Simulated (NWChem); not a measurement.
System: C$_{3}$H$_{4}$F$_{2}$O; SMILES OC1[C@@H](F)[C@@H]1F

The following NWChem deck was run.

```
start job
memory heap 200 mb stack 700 mb global 900 mb
geometry units angstroms noautosym nocenter noautoz
  O      1.416293    -1.250035     0.193717
  C      0.758823    -0.201034    -0.434146
  C     -0.759726    -0.226459    -0.431054
  F     -1.414093    -1.235883     0.207113
  C     -0.035954     0.790999     0.396025
  F     -0.081030     2.112659     0.045278
  H      2.232306    -0.888531     0.587131
  H      1.203538     0.200282    -1.369652
  H     -1.267499     0.116691    -1.350513
  H     -0.033821     0.608296     1.486529
end
basis spherical
  O library def2-svp
  C library def2-svp
  F library def2-svp
  H library def2-svp
end
dft
  xc xcamb88 1.00 lyp 0.81 vwn_5 0.19 hfexch 1.00
  cam 0.33 cam_alpha 0.19 cam_beta 0.46
  iterations 150
end
property
  efieldgrad
end
task dft property
```

Coordinates come from a PBE-D3(BJ)/def2-SVP optimisation.

Vzz is the largest principal value of the second derivative of the potential at the nucleus (NWChem prints the opposite sign); η is the asymmetry. Non-relativistic.

Atoms are numbered as in the input.

Task: What results follow from this input? (CAM-B3LYP/def2-SVP.) Quantities: Vzz O1 (a.u.); η O1.

Result: 
| Item | Value |
|---|---|
| Vzz O1 (a.u.) | -1.893 |
| η O1 | 0.89 |
